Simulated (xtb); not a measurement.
Someone meant to run GFN2-xTB with ALPB(water) (xtb) on BCl, singlet, at a GFN2-xTB geometry.

The xtb input:
```
$ xtb mol.xyz --gfn 2 --chrg 0 --uhf 0 --alpb water --iterations 3 --json

# file mol.xyz
2

B     -0.00000000    -0.00000000    -1.22002676
Cl     0.00000000     0.00000000     0.35883140
```

The log (banner, timings and long lists left out):

```
          :  -> integral cutoff          0.2500000E+02      :
          :  -> integral neglect         0.1000000E-07      :
          :  -> SCF convergence          0.1000000E-05 Eh   :
          :  -> wf. convergence          0.1000000E-03 e    :
          :  Broyden damping             0.4000000          :
          :  net charge                          0          :
          :  unpaired electrons                  0          :
          ...................................................
ERROR STOP

Error termination. Backtrace:

 iter      E             dE          RMSdq      gap      omega  full diag
   1     -5.7240587 -0.572406E+01  0.150E+01    2.27       0.0  T
   2     -5.7253923 -0.133358E-02  0.895E+00    2.41       1.0  T
   3     -5.7254407 -0.484462E-04  0.126E+00    2.82       1.0  T

   *** convergence criteria cannot be satisfied within 3 iterations ***

         #    Occupation            Energy/Eh            Energy/eV
      -------------------------------------------------------------
         1        2.0000           -1.0713832             -29.1538
         2        2.0000           -0.4995020             -13.5921
         3        2.0000           -0.4722439             -12.8504
         4        2.0000           -0.4722439             -12.8504
         5        2.0000           -0.3435580              -9.3487 (HOMO)
         6                         -0.2399285              -6.5288 (LUMO)
         7                         -0.2399285              -6.5288
         8                         -0.0265015              -0.7211
         9                         -0.0016162              -0.0440
        10                         -0.0016162              -0.0440
       ...                                ...                  ...
        13                          0.6550667              17.8253
      -------------------------------------------------------------
                  HL-Gap            0.1036294 Eh            2.8199 eV
             Fermi-level           -0.2917433 Eh           -7.9387 eV

########################################################################
[ERROR] Program stopped due to fatal error
-3- Single point calculation terminated
-2- xtb_calculator_singlepoint: Electronic structure method terminated
-1- scf: Self consistent charge iterator did not converge
########################################################################

abnormal termination of xtb
```

### Question
What went wrong, and how is it mended?

### Answer
--iterations 3 is too few SCF cycles. The run doesn't converge: `-1- scf: Self consistent charge iterator did not converge`. Mend: leave the default.
```diff
-$ xtb mol.xyz --gfn 2 --chrg 0 --uhf 0 --alpb water --iterations 3 --json
+$ xtb mol.xyz --gfn 2 --chrg 0 --uhf 0 --alpb water --json
```
The mended run converges to -5.70541 Eh.
